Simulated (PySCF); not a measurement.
One ligand Y is varied and pulled off as a radical: Cd(NH2)1–Y. All species are isolated molecules in the gas phase. One relaxed conformer stands for each flexible species; it need not be the lowest. Multiplicities are imposed; where one is given, others were not computed. Strings in code marks are SMILES.

These are PBE-D3(BJ)/def2-TZVP // PBE-D3(BJ)/def2-SVP (PySCF 2.14.0) values and carry that method's errors. All candidates: neutral, multiplicity 1. 

```yaml
HOMO–LUMO gap: 2.82 eV
LUMO: -1.54 eV
HOMO: -4.35 eV
```

Task: Say which member has these values.
(A) [Cd(NH2)(F)]
(B) [Cd(NH2)(Br)]
(C) [Cd(NH2)(N(CH3)2)]
(D) [Cd(NH2)(SH)]

Result: C, [Cd(NH2)(N(CH3)2)]. The others give [Cd(NH2)(F)]: 3.91 eV, -2.35 eV, -6.26 eV; [Cd(NH2)(SH)]: 3.92 eV, -1.91 eV, -5.83 eV; [Cd(NH2)(Br)]: 3.76 eV, -2.39 eV, -6.15 eV
